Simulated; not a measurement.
Cf82+, configuration [Ne] 3s2 3p4 (the NIST ground configuration). Calculated with a radial shooting solver on a logarithmic mesh with Libxc functionals: Dirac Kohn-Sham, exchange-only PBE, spin-unpolarised, spherical densities, finite nucleus; open shells fill j = l - 1/2 first; Fermi nuclear charge, rms radius 5.84 fm (estimated from 0.836 A^(1/3) + 0.57 fm).

Unscreened Slater integrals over Kohn-Sham orbitals (eV). Large and small components are both included.

\begin{tabular}{lr}
integral & value \\ \hline
F0(3p3/2,3p3/2) & 183.80 \\
F2(3p3/2,3p3/2) & 90.280 \\
F0(3p3/2,3p1/2) & 195.28 \\
G2(3p3/2,3p1/2) & 87.664 \\
F0(3p3/2,3s1/2) & 188.59 \\
G1(3p3/2,3s1/2) & 119.93 \\
F0(3p3/2,2p3/2) & 243.48 \\
F2(3p3/2,2p3/2) & 65.525 \\
G0(3p3/2,2p3/2) & 26.819 \\
G2(3p3/2,2p3/2) & 29.290 \\
F0(3p1/2,3p1/2) & 210.55 \\
F0(3p1/2,3s1/2) & 201.48 \\
G1(3p1/2,3s1/2) & 120.81 \\
F0(3p1/2,2p3/2) & 271.54 \\
G2(3p1/2,2p3/2) & 30.899 \\
F0(3s1/2,3s1/2) & 194.46 \\
F0(3s1/2,2p3/2) & 252.03 \\
G1(3s1/2,2p3/2) & 26.636 \\
F0(2p3/2,2p3/2) & 482.06 \\
F2(2p3/2,2p3/2) & 228.64 \\
\end{tabular}

Time and hardware: the calculation behind this took 0.05 s of wall time on one thread (processor not recorded).
